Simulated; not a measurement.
Values are calculated unless marked as measured or tabulated.
Task: Coulomb parameter of the 5f shell of the berkelium ion Bk3+ in the model configuration [Rn] 5f6.5 7p1.5, as a second difference U = [E(n + 0.25) + E(n - 0.25) - 2 E(n)] / (0.25)^2 with all orbitals relaxed. "Bare": the charge of the atom changes with n. "Screened": the 7p shell takes up the change at fixed total charge, which measures U(5f,5f) + U(7p,7p) - 2 U(5f,7p). Code: a radial shooting solver on a logarithmic mesh with Libxc functionals. Model: Dirac Kohn-Sham, LDA (Slater exchange, Perdew-Wang correlation), spin-unpolarised, spherical densities, point nucleus; open shells are shared between the two j in proportion to 2j + 1. Estimate both.

Result: U(bare) = 15.777 eV, U(screened by 7p) = 6.086 eV.

Run times: 5 timed runs behind this took 0.3 to 0.31 s of wall time each (median 0.3 s), on one thread (processor not recorded).
